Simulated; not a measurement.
Results of a calculation; reference values are marked as such.
Coulomb parameter of the 5f shell of the mendelevium ion Md3+ in the model configuration [Rn] 5f11 7s1, as a second difference U = [E(n + 1) + E(n - 1) - 2 E(n)] / (1)^2 with all orbitals relaxed. "Bare": the charge of the atom changes with n. "Screened": the 7s shell takes up the change at fixed total charge, which measures U(5f,5f) + U(7s,7s) - 2 U(5f,7s). Level of theory: scalar-relativistic Kohn-Sham, r2SCAN, spin-unpolarised, spherical densities, finite nucleus; meta-GGA in the generalised Kohn-Sham scheme; Fermi nuclear charge, rms radius 5.89 fm (estimated from 0.836 A^(1/3) + 0.57 fm) (a radial shooting solver on a logarithmic mesh with Libxc functionals).

| case | configuration | E - E(n) (eV) |
|---|---|---|
| start | [Rn] 5f11 7s1 | 0.000 |
| bare +1 | [Rn] 5f12 7s1 | -34.974 |
| bare -1 | [Rn] 5f10 7s1 | 51.863 |
| screened +1 | [Rn] 5f12 | -14.367 |
| screened -1 | [Rn] 5f10 7s2 | 19.167 |

U(bare) = 16.889 eV, U(screened by 7s) = 4.800 eV, against the Slater integral F0(5f,5f) = 24.723 eV with frozen orbitals.

Cost: 5 timed runs behind this needed 0.15 to 0.17 s of wall time each (median 0.16 s), on one thread of Arm Neoverse V2. The hosts were shared with other jobs.
